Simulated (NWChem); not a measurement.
System: Al2H6O2; SMILES of its parts [OH][AlH2].[OH][AlH2]

The following NWChem deck was run.

```
start job
memory heap 200 mb stack 900 mb global 1100 mb
geometry units angstroms
  Al     1.368945     0.155490    -0.011301
  Al    -1.368944    -0.155501     0.011301
  O     -0.137257     1.207577    -0.007655
  H     -0.245161     2.158025    -0.013725
  H      2.078666     0.244667     1.350201
  H      2.058298     0.225242    -1.384354
  O      0.137203    -1.207583     0.007655
  H      0.245315    -2.158008     0.013724
  H     -2.058314    -0.225097     1.384353
  H     -2.078650    -0.244812    -1.350200
end
basis spherical
  * library def2-svp
end
dft
  xc hfexch
  iterations 150
end
driver
  maxiter 150
end
task dft optimize
```

Excerpt of the output:

```
             Northwest Computational Chemistry Package (NWChem) 7.3.0
             --------------------------------------------------------

 D2H symmetry detected

                             Geometry "geometry" -> ""
                             -------------------------

 Output coordinates in angstroms (scale by  1.889725989 to convert to a.u.)

  No.       Tag          Charge          X              Y              Z
 ---- ---------------- ---------- -------------- -------------- --------------
    1 Al                  13.0000     0.00000000    -1.37779375     0.00000000
    2 Al                  13.0000     0.00000000     1.37779375     0.00000000
    3 O                    8.0000     1.21537654     0.00000000     0.00000000
    4 H                    1.0000     2.17194964     0.00000000     0.00000000
    5 H                    1.0000     0.00000000    -2.08185326     1.36734988
    6 H                    1.0000     0.00000000    -2.08185326    -1.36734988
    7 O                    8.0000    -1.21537654     0.00000000     0.00000000
    8 H                    1.0000    -2.17194964     0.00000000     0.00000000
    9 H                    1.0000     0.00000000     2.08185326     1.36734988
   10 H                    1.0000     0.00000000     2.08185326    -1.36734988

 Effective nuclear repulsion energy (a.u.)     228.0216569016

      Symmetry information
      --------------------

 Group name             D2h
 Group number             26
 Group order               8
 No. of unique centers     4

                                Z-matrix (autoz)
                                --------

 Units are Angstrom for bonds and degrees for angles

      Type          Name      I     J     K     L     M      Value
      ----------- --------  ----- ----- ----- ----- ----- ----------
    1 Stretch                  1     2                       2.75559
    2 Stretch                  1     3                       1.83724
    3 Stretch                  1     5                       1.53797
    4 Stretch                  1     6                       1.53797
    5 Stretch                  1     7                       1.83724
    6 Stretch                  2     3                       1.83724
    7 Stretch                  2     7                       1.83724
    8 Stretch                  2     9                       1.53797
    9 Stretch                  2    10                       1.53797
   10 Stretch                  3     4                       0.95657
   11 Stretch                  7     8                       0.95657
   12 Bend                     1     2     3                41.41609
   13 Bend                     1     2     7                41.41609
   14 Bend                     1     2     9               117.24431
   15 Bend                     1     2    10               117.24431
   16 Bend                     1     3     2                97.16781
   17 Bend                     1     3     4               131.41609
   18 Bend                     1     7     2                97.16781
   19 Bend                     1     7     8               131.41609
   20 Bend                     2     1     3                41.41609
   21 Bend                     2     1     5               117.24431
   22 Bend                     2     1     6               117.24431
   23 Bend                     2     1     7                41.41609
   24 Bend                     2     3     4               131.41609
   25 Bend                     2     7     8               131.41609
   26 Bend                     3     1     5               110.07836
   27 Bend                     3     1     6               110.07836
   28 Bend                     3     1     7                82.83219
   29 Bend                     3     2     7                82.83219
   30 Bend                     3     2     9               110.07836
   31 Bend                     3     2    10               110.07836
   32 Bend                     5     1     6               125.51139
   33 Bend                     5     1     7               110.07836
   34 Bend                     6     1     7               110.07836
   35 Bend                     7     2     9               110.07836
   36 Bend                     7     2    10               110.07836
   37 Bend                     9     2    10               125.51139
   38 Torsion                  1     2     3     4         180.00000
   39 Torsion                  1     2     7     8         180.00000
   40 Torsion                  1     3     2     7           0.00000
   41 Torsion                  1     3     2     9         108.81004
   42 Torsion                  1     3     2    10        -108.81004
   43 Torsion                  1     7     2     3           0.00000
   44 Torsion                  1     7     2     9        -108.81004
   45 Torsion                  1     7     2    10         108.81004
   46 Torsion                  2     1     3     4         180.00000
   47 Torsion                  2     1     7     8         180.00000
   48 Torsion                  2     3     1     5        -108.81004
   49 Torsion                  2     3     1     6         108.81004
   50 Torsion                  2     3     1     7           0.00000
   51 Torsion                  2     7     1     3           0.00000
   52 Torsion                  2     7     1     5         108.81004
   53 Torsion                  2     7     1     6        -108.81004
   54 Torsion                  3     1     2     7         180.00000
   55 Torsion                  3     1     2     9         -90.00000
   56 Torsion                  3     1     2    10          90.00000
   57 Torsion                  3     1     7     8         180.00000
   58 Torsion                  3     2     1     5          90.00000
   59 Torsion                  3     2     1     6         -90.00000
   60 Torsion                  3     2     1     7         180.00000
   61 Torsion                  3     2     7     8         180.00000
   62 Torsion                  4     3     1     5          71.18996
   63 Torsion                  4     3     1     6         -71.18996
   64 Torsion                  4     3     1     7         180.00000
   65 Torsion                  4     3     2     7         180.00000
   66 Torsion                  4     3     2     9         -71.18996
   67 Torsion                  4     3     2    10          71.18996
   68 Torsion                  5     1     2     7         -90.00000
   69 Torsion                  5     1     2     9           0.00000
   70 Torsion                  5     1     2    10         180.00000
   71 Torsion                  5     1     7     8         -71.18996
   72 Torsion                  6     1     2     7          90.00000
   73 Torsion                  6     1     2     9         180.00000
   74 Torsion                  6     1     2    10           0.00000
   75 Torsion                  6     1     7     8          71.18996
   76 Torsion                  7     1     2     9          90.00000
   77 Torsion                  7     1     2    10         -90.00000
   78 Torsion                  8     7     2     9          71.18996
   79 Torsion                  8     7     2    10         -71.18996

  xc_inp: hfexch multiplicative factor not found.

                           NWChem Geometry Optimization
                           ----------------------------

 maximum gradient threshold         (gmax) =   0.000450
 rms gradient threshold             (grms) =   0.000300
 maximum cartesian step threshold   (xmax) =   0.001800
 rms cartesian step threshold       (xrms) =   0.001200
 fixed trust radius                (trust) =   0.300000
 source of zmatrix                         =   autoz

          -------------------
          Energy Minimization
          -------------------

 Using diagonal initial Hessian
 Scaling for Hessian diagonals: bonds = 1.00  angles = 0.25  torsions = 0.10

          --------
          Step   0

                                 NWChem DFT Module
                                 -----------------

 Summary of "ao basis" -> "ao basis" (spherical)
 ------------------------------------------------------------------------------
       Tag                 Description            Shells   Functions and Types
 ---------------- ------------------------------  ------  ---------------------
 Al                         def2-svp                 8       18   4s3p1d
 O                          def2-svp                 6       14   3s2p1d
 H                          def2-svp                 3        5   2s1p

      Symmetry analysis of basis
      --------------------------

        ag         23
        au          3
        b1g         9
        b1u        12
        b2g         6
        b2u        17
        b3g         9
        b3u        15

[...]

      ----------------------
      Optimization converged
      ----------------------

  Step       Energy      Delta E   Gmax     Grms     Xrms     Xmax
  ---- ---------------- -------- -------- -------- -------- --------
@    5    -636.95840842 -9.0D-08  0.00005  0.00001  0.00009  0.00022
                                     ok       ok       ok       ok

                                Z-matrix (autoz)
                                --------

 Units are Angstrom for bonds and degrees for angles

[...]
```

Level: Hartree-Fock/def2-SVP.
